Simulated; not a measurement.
The numbers below are computed, except where a source is named.
Problem. The seaborgium ion Sg+, 105 electrons, occupied as [Rn] 5f14 6d3 7s2. Code: a radial shooting solver on a logarithmic mesh with Libxc functionals. Model: scalar-relativistic Kohn-Sham, r2SCAN, spin-polarised, spherical densities, finite nucleus; open shells are filled with parallel spins first (spin-orbit coupling, left out, can overturn this in heavy ions); meta-GGA in the generalised Kohn-Sham scheme; Fermi nuclear charge, rms radius 5.97 fm (estimated from 0.836 A^(1/3) + 0.57 fm). Some entries of the table are withheld. Estimate them.

orbital  occ.  eigenvalue (eV)  <r> (bohr)
1s down     1        -165879.5     0.01087
1s up       1        -165879.5     0.01087
2s up       1        -32929.79     0.04557
2s down     1        -32929.69     0.04557
2p up       3        -25665.25     0.04465
2p down     3        -25665.16     0.04465
3s up       1        -8705.879      0.1183
3s down     1        -8705.877      0.1183
3p up       3        -6745.071      0.1262
3p down     3        -6745.066      0.1262
3d up       5        -5407.155      0.1160
3d down     5        -5407.106      0.1160
4s up       1        -2417.760      0.2529
4s down     1        -2417.703      0.2529
4p up       3        -1780.187      0.2792
4p down     3        -1780.149      0.2792
4d up       5        -1267.914      0.2884
4d down     5        -1267.858      0.2884
4f up       7        -771.2973      0.2763
4f down     7        -771.2401      0.2763
5s up       1        -594.2271      0.5077
5s down     1        -594.0397      0.5077
5p up       3        -387.4443      0.5803
5p down     3        -387.3030      0.5804
5d up       5        -206.1571      0.6620
5d down     5        -206.0531      0.6620
6s up       1        -101.6848       1.087
6s down     1        -100.9797       1.080
6p up       3         -51.2523       1.375
6p down     3         -49.4796       1.357
5f up       7              (1)      0.8636
5f down     7              (2)      0.8569
7s up       1              (3)         (4)
7s down     1              (5)         (6)
6d up       3         -12.8617       2.122
6d down     0         -10.3951       2.187
7p up       0          -6.7966       3.843
7p down     0          -5.9306       3.806

Solution. 
(1) 5f up eigenvalue (eV): -39.6309
(2) 5f down eigenvalue (eV): -39.2752
(3) 7s up eigenvalue (eV): -15.1332
(4) 7s up <r> (bohr): 2.735
(5) 7s down eigenvalue (eV): -13.3280
(6) 7s down <r> (bohr): 2.885

Time and hardware: the calculation behind this took 0.52 s of wall time on one thread of Arm Neoverse N1. The host was shared, so the time is rough.
